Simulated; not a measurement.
Consider the formal exchange of groups at a Ge–C bond: `N[CH]([SiH3])[GeH3]` + `FCCCl` → `F[CH]([GeH3])CCl` + `NC[SiH3]`.

Computed with an electronic-structure code on PBE0-D4/def2-TZVP structures; ΔE is electronic, products minus reactants. CCSD(T)/CBS is the MP2 limit (def2-TZVPP, def2-QZVPP) plus CCSD(T) − MP2 in def2-TZVPP, frozen cores. This one scheme is used for every species. Functionals use def2-TZVPP. B3LYP here is the variant with VWN-RPA as its local correlation; programs differ in this. For Ge outer-core shells are correlated without core-valence functions, which leaves a few kJ/mol of doubt a bond. Scalar relativity is left out up to krypton. One conformer a species, not always the lowest.

(1) Is it downhill or uphill in electronic energy at CCSD(T)/CBS, and by how much? (Best estimate.)

(2) What do these levels give: PBE0-D4, B3LYP-D4, ωB97X-V, B2PLYP, PBE, PBE0, HF/def2-TZVPP, MP2/def2-TZVPP, CCSD/def2-TZVPP, CCSD(T)/def2-TZVPP, HF/def2-QZVPP, CCSD/CBS(def2)? (Estimate.)

Largest T1 diagnostic among the species: 0.011.

Results:

(1) The program gave: Uphill: ΔE = +4.5 kcal/mol.

(2) The program gave: PBE0-D4 3.7, B3LYP-D4 3.2, ωB97X-V 3.6, B2PLYP 3.5, PBE 2.5, PBE0 3.3, HF/def2-TZVPP 4.2, MP2/def2-TZVPP 5.1, CCSD/def2-TZVPP 4.4, CCSD(T)/def2-TZVPP 4.4, HF/def2-QZVPP 4.1, CCSD/CBS(def2) 4.4 kcal/mol.

From PBE to PBE0 (25 % exact exchange), in def2-TZVPP and without D4, ΔE moves by +0.9 kcal/mol. The D4 term adds +0.8 kcal/mol with B3LYP and +0.4 kcal/mol with PBE0; it sums over pairs of atoms, weighted by their polarisabilities, and B3LYP, whose exchange is more repulsive, gets the larger term.

Wall-clock times of runs on species here (8 to 13 atoms): PBE0-D4/def2-TZVPP single point (4 runs), 1.9 to 6.5 s each on 2 to 4 threads; PBE0-D4/def2-TZVP vibrational analysis, 81 s on 2 threads. They ran on various AMD EPYC, Arm Neoverse and Intel Xeon processors. The hosts were shared with other jobs. The program was a development build.
